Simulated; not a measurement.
Starting geometry of a relaxation: CH4AlN (intended: SMILES [H]/N=[CH]/[AlH2]), torsions set: N2-C3-Al4-H6 = -60 deg.

```xyz
7

H      2.4568     0.5349    -0.0200
N      1.4392     0.6954    -0.0208
C      0.6241    -0.2930     0.0052
Al    -1.3145     0.0362     0.0030
H      0.9960    -1.3128     0.0284
H     -1.9815     0.8801     1.1833
H     -2.2201    -0.5407    -1.1791
```
Charge 0, spin multiplicity 1.

**Question.** What does the optimisation end at, by PBE-D3(BJ)/def2-TZVP, restricted?

**Answer.** After 14 energy evaluations the energy has fallen by 12.8 kcal/mol and it rearranges. Against the intended bonding: Newly counted as bonds: N2–Al4 (2.83 → 1.96 Å). The end point (Cs): minimum.

Final geometry:
```xyz
7

H      1.7818     0.8249    -0.3394
N      0.8412     0.4385    -0.1756
C      0.6266    -0.7763     0.2174
Al    -1.0961     0.1637    -0.0035
H      1.4513    -1.4835     0.4051
H     -1.7433     0.8387     1.2857
H     -1.8615    -0.0059    -1.3897
```

The intended structure (SMILES [H]/N=[CH]/[AlH2]) lies 10.4 kcal/mol higher at this level when relaxed from a flat drawing; it stays nearly planar and has one small imaginary frequency (21i cm⁻¹), so it may not be a true minimum. Bonds are judged by distance (1.2 times the sum of covalent radii, 1.32 for bridging hydrogen, 1.5 where pieces are held stiffly; atoms across a flat four-ring of two O, N, S or halogen bridges, and doubly bridged s-block atoms, are not joined).
